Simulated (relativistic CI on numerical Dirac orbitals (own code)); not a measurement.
**Electric-dipole transitions in Ac LIII**

Method of calculation: Dirac-Coulomb-Breit CI, orbitals from a KLI potential per configuration, QED by a radiative potential, unscaled Slater integrals (own radial code, finite nucleus).

Configurations in the expansion (outside the closed core [Ar] 3d10): 4s2 4p6 4d, 4s2 4p6 4f, 4s2 4p5 4d2, 4s2 4p5 4d 4f, 4s 4p6 4d2, 4s 4p6 4d 4f, 4s2 4p6 5s, 4s2 4p6 5p, 4p6 4d3, 4p5 4d4, 4p5 4d3 4f, 4s 4p6 4f2, 4s 4p5 4f3, 4p6 4f3. Double excitations out of closed p, d and f shells are left out; levels of such configurations are missing from the list, as are those of other unlisted configurations, and high levels can miss mixing partners.

```
λ vac (nm)                      Lower                        Upper   A (s⁻¹)  E lower (eV)  E upper (eV)
    2.5023      4s2 4p6 4d 2D_3/2 [1]     4s2 4p5 4d2 2D°_3/2 [36]  1.06e+13         0.000       495.485
    2.5249      4s2 4p6 4d 2D_5/2 [2]     4s2 4p5 4d2 2P°_3/2 [67]  6.78e+12        51.173       542.219
    2.5370      4s2 4p6 4d 2D_5/2 [2]     4s2 4p5 4d2 2F°_7/2 [65]  6.66e+12        51.173       539.876
    2.5463      4s2 4p6 4d 2D_5/2 [2]     4s2 4p5 4d2 2D°_5/2 [64]  7.37e+12        51.173       538.097
    2.6722      4s2 4p6 4d 2D_3/2 [1]     4s2 4p5 4d2 4G°_5/2 [34]  2.04e+12         0.000       463.976
    2.9823    4s2 4p5 4d2 2G°_7/2 [6]      4s 4p6 4d2 4F_5/2 [125]  3.18e+12       214.919       630.649
    2.9841  4s2 4p5 4d2 2H°_11/2 [13]      4s 4p6 4d2 2G_9/2 [130]  2.77e+12       265.508       680.990
    3.0009    4s2 4p5 4d2 4G°_9/2 [9]      4s 4p6 4d2 4F_7/2 [127]  2.84e+12       259.549       672.705
    3.8087      4s2 4p6 4d 2D_3/2 [1]      4s2 4p6 4f 2F°_5/2 [29]  3.04e+12         0.000       325.528
    3.9025    4s2 4p5 4d2 4F°_5/2 [5]    4s2 4p5 4d 4f 2G_7/2 [55]  1.01e+12       213.227       530.931
    3.9520    4s2 4p5 4d2 2G°_7/2 [6]    4s2 4p5 4d 4f 2H_9/2 [54]  1.19e+12       214.919       528.647
    3.9926  4s2 4p5 4d2 2H°_11/2 [13]   4s2 4p5 4d 4f 4H_13/2 [92]  1.30e+12       265.508       576.042
    4.0006    4s2 4p5 4d2 4G°_9/2 [9]   4s2 4p5 4d 4f 2H_11/2 [82]  8.58e+11       259.549       569.464
    4.1388      4s2 4p6 4d 2D_5/2 [2]     4s2 4p5 4d2 2D°_5/2 [33]  2.37e+12        51.173       350.737
    4.1731      4s2 4p6 4d 2D_5/2 [2]     4s2 4p5 4d2 2P°_3/2 [32]  1.77e+12        51.173       348.276
    4.2343      4s2 4p6 4d 2D_5/2 [2]      4s2 4p6 4f 2F°_7/2 [31]  1.58e+12        51.173       343.980
    4.2457      4s2 4p6 4d 2D_3/2 [1]     4s2 4p5 4d2 2D°_3/2 [21]  1.59e+12         0.000       292.020
    4.3539  4s2 4p5 4d2 4G°_11/2 [24]  4s2 4p5 4d 4f 2I_13/2 [109]  1.22e+12       310.509       595.273
    4.4179    4s2 4p6 4f 2F°_5/2 [29]   4s2 4p5 4d 4f 2G_7/2 [117]  2.22e+12       325.528       606.167
    4.5169    4s2 4p6 4f 2F°_7/2 [31]   4s2 4p5 4d 4f 2G_9/2 [121]  1.89e+12       343.980       618.467
```

Terms are leading LS components. Brackets give the number of a level in order of energy, since labels repeat. The list gives strong lines, with weight on those to low levels, without lines whose two gauges differ by over a factor of 2.5, among the lowest 200 of 2140 levels, so that lines to higher ones, which can be the strongest, are missing. Levels whose partners in the same complex of configurations lie outside the list can be far off, and so can their lines. Rates are taken at the computed energies, electric ones in the length gauge.

At this charge energies of transitions that change n are usually good to better than 1 %, and those within a shell (Δn = 0) to a few per cent.

LS names give the leading component of a level, which can be under half, so a name can repeat, a term be missing and a line seem to break the LS rules.

Run time: the run behind this took 2.6 s of wall time on one thread of Arm Neoverse N1. The host was shared with other jobs.
